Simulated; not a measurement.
Seven cases of atomisation energy with Al to Br (electronic energies, kcal/mol); geometries: B3LYP-D3(BJ)/def2-TZVP. The cases were drawn at random from those of this class that have a high level and all functionals, leaving out states under which another spin lies or may lie. Left out are anions, K, Ca, elements past Kr, ionisation of Li, Na and Mg, pi-pi* triplets of linear molecules and other triplets made from a closed-shell parent. Runs that doubt their state, and full CI more than 15 mEh from coupled cluster, are set aside; a case stays where another high level and all functionals remain. AFQMC serves as high level only in triple zeta or larger, with a steady walk, a bar under 0.8 kcal/mol and agreement with other high levels or trials where they ran; where none ran, an unstable determinant or (outside 3d species) a high T1 diagnostic also bars it, so strongly correlated cases are thinned. No case was kept or dropped by the size of a functional's miss. High levels with a bar over 0.5 kcal/mol are left out too, and the seventh case lies inside the range of the six. Affinities count positive where energy is released, gaps as the second state minus the first. PBE is by the program in def2-TZVPD. High levels: P = CCSD(T)/CBS(cc-pV(Q+d)Z,cc-pV(5+d)Z) + [CCSDT(Q) - CCSD(T)]/cc-pV(D+d)Z + core + X2C; Q = CCSD(T)/CBS(cc-pV(Q+d)Z,cc-pV(5+d)Z) + [CCSDT(Q) - CCSD(T)]/cc-pV(T+d)Z + core + X2C; R = CCSD(T)/CBS(cc-pV(T+d)Z,cc-pV(Q+d)Z) + [CCSDT(Q) - CCSD(T)]/cc-pV(D+d)Z + core + X2C; S = CCSD(T)/CBS(cc-pV(T+d)Z,cc-pV(Q+d)Z) + [CCSDT(Q) - CCSD(T)]/cc-pV(T+d)Z + core + X2C; T = CCSD(T)/CBS(cc-pVQZ,cc-pV5Z) + [CCSDT(Q) - CCSD(T)]/cc-pVTZ; U = CCSD(T)/CBS(cc-pVTZ,cc-pVQZ) + [CCSDT(Q) - CCSD(T)]/cc-pVTZ + [CCSDTQ - CCSDT(Q)]/cc-pVDZ. UHF or UKS for unpaired electrons; spin-orbit terms are left out. Cores are frozen in correlated methods (noble-gas shells, and filled d and f shells in the p block). Rows without X2C or -DK are non-relativistic. CBS(X,Y): correlation extrapolated as X^-3, Hartree-Fock from the larger set (Q,5: extrapolated as (X+1)exp(-9√X)). A bracket is a step between two methods taken in the basis named. Functionals run without relativity, which enters their misses. '+ core + X2C': CCSD(T) terms for core correlation (cc-pwCVTZ, 1s frozen past Ne) and scalar relativity (cc-pVTZ-DK). For partners of very few electrons the exact lower level stands in for a higher one. The UHF reference of C2H3Si ([C]#C[SiH3], doublet) is spin-contaminated (<S^2> up to 0.41 over the pure value in the sets run).

```json
[
 {"case": "H3BSO (SMILES OBS)", "PBE": "529.7", "level": "P", "high level": "522.8"},
 {"case": "SiH2SF (SMILES F[SiH2][S], doublet)", "PBE": "371.4", "level": "R", "high level": "374.1"},
 {"case": "H2GeO2 (SMILES [OH][Ge][OH])", "PBE": "433.8", "level": "T", "high level": "426.8"},
 {"case": "BPH6 (SMILES B.P)", "PBE": "548.2", "level": "S", "high level": "549.0"},
 {"case": "C2H3Si (SMILES [C]#C[SiH3], doublet)", "PBE": "491.2", "level": "R", "high level": "486.9"},
 {"case": "BAsH3 (SMILES B[AsH], doublet)", "PBE": "318.6", "level": "U", "high level": "311.5"},
 {"case": "BH5S (SMILES B.S)", "PBE": "480.5", "level": "Q", "high level": "withheld"}
]
```

**Question.** Fit a straight line from PBE to the high level over the first six rows by least squares, predict the seventh, and compare with the calculation.

**Answer.** Means: PBE 448.82, high level 445.18. Sxx = 41390.7, Sxy = 41550.5, slope 1.0039, intercept -5.38 kcal/mol; residual standard deviation 4.8 kcal/mol. Seventh row: 1.0039·(480.5) -5.38 = 477.0 kcal/mol. The calculation gave 480.1 kcal/mol: the line differs from it by -3.1, PBE itself by +0.4.
